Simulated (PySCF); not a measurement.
**The 2-electron isoelectronic series, spin-free X2C**

Calculated with PySCF 2.14 from differences of total energies of unrestricted determinants, without spin-orbit coupling. Each ion has its own even-tempered basis scaled to its charge (16s7p4d3f3g for the first); frozen: nothing. Ionisation energies in eV, correlation energies of the ion in mhartree.

```json
{"ion": "Rf(102+)", "configuration": "1s2 (1S)", "UHF": "174890.8", "MP2 (all electrons)": "174894.3", "CCSD (all electrons)": "174894.3", "CCSD(T) (all electrons)": "174894.3", "CCSDT (all electrons)": "174894.3", "FCI (all electrons)": "174894.3", "LDA": "174753.1", "E_corr MP2": "-127.5", "E_corr CCSD(T)": "-127.8", "NIST (with spin-orbit, Breit and QED)": "174265 ± 9 (t)"}
{"ion": "Db(103+)", "configuration": "1s2 (1S)", "UHF": "179147.1", "MP2 (all electrons)": "179150.7", "CCSD (all electrons)": "179150.7", "CCSD(T) (all electrons)": "179150.7", "CCSDT (all electrons)": "179150.7", "FCI (all electrons)": "179150.7", "LDA": "179007.9", "E_corr MP2": "-130.9", "E_corr CCSD(T)": "-131.3", "NIST (with spin-orbit, Breit and QED)": "178505 ± 10 (t)"}
{"ion": "Sg(104+)", "configuration": "1s2 (1S)", "UHF": "183499.7", "MP2 (all electrons)": "183503.4", "CCSD (all electrons)": "183503.4", "CCSD(T) (all electrons)": "183503.4", "CCSDT (all electrons)": "183503.4", "FCI (all electrons)": "183503.4", "LDA": "183359.1", "E_corr MP2": "-134.4", "E_corr CCSD(T)": "-134.8", "NIST (with spin-orbit, Breit and QED)": "182833 ± 11 (t)"}
{"ion": "Bh(105+)", "configuration": "1s2 (1S)", "UHF": "187948.5", "MP2 (all electrons)": "187952.3", "CCSD (all electrons)": "187952.3", "CCSD(T) (all electrons)": "187952.3", "CCSDT (all electrons)": "187952.3", "FCI (all electrons)": "187952.3", "LDA": "187806.6", "E_corr MP2": "-138.1", "E_corr CCSD(T)": "-138.5", "NIST (with spin-orbit, Breit and QED)": "187260 ± 12 (t)"}
{"ion": "Hs(106+)", "configuration": "1s2 (1S)", "UHF": "192490.1", "MP2 (all electrons)": "192494.0", "CCSD (all electrons)": "192494.0", "CCSD(T) (all electrons)": "192494.0", "CCSDT (all electrons)": "192494.0", "FCI (all electrons)": "192494.0", "LDA": "192346.9", "E_corr MP2": "-142.1", "E_corr CCSD(T)": "-142.5", "NIST (with spin-orbit, Breit and QED)": "191784 ± 12 (t)"}
{"ion": "Mt(107+)", "configuration": "1s2 (1S)", "UHF": "197134.7", "MP2 (all electrons)": "197138.7", "CCSD (all electrons)": "197138.7", "CCSD(T) (all electrons)": "197138.7", "CCSDT (all electrons)": "197138.7", "FCI (all electrons)": "197138.7", "LDA": "196990.2", "E_corr MP2": "-146.3", "E_corr CCSD(T)": "-146.7", "NIST (with spin-orbit, Breit and QED)": "196392 ± 14 (t)"}
{"ion": "Ds(108+)", "configuration": "1s2 (1S)", "UHF": "201859.3", "MP2 (all electrons)": "201863.4", "CCSD (all electrons)": "201863.4", "CCSD(T) (all electrons)": "201863.4", "CCSDT (all electrons)": "201863.4", "FCI (all electrons)": "201863.4", "LDA": "201713.6", "E_corr MP2": "-150.7", "E_corr CCSD(T)": "-151.1", "NIST (with spin-orbit, Breit and QED)": "201112 ± 15 (t)"}
```

Each ion has its own basis, which adds noise of up to about 0.1 % along the series.

NIST values marked (s) are semi-empirical, (t) theoretical. Open shells are high-spin determinants of the terms that Hund's rules give.

At high Z the X2C-1e correlation energies are inflated by the missing two-electron picture change in the 1s pairs.
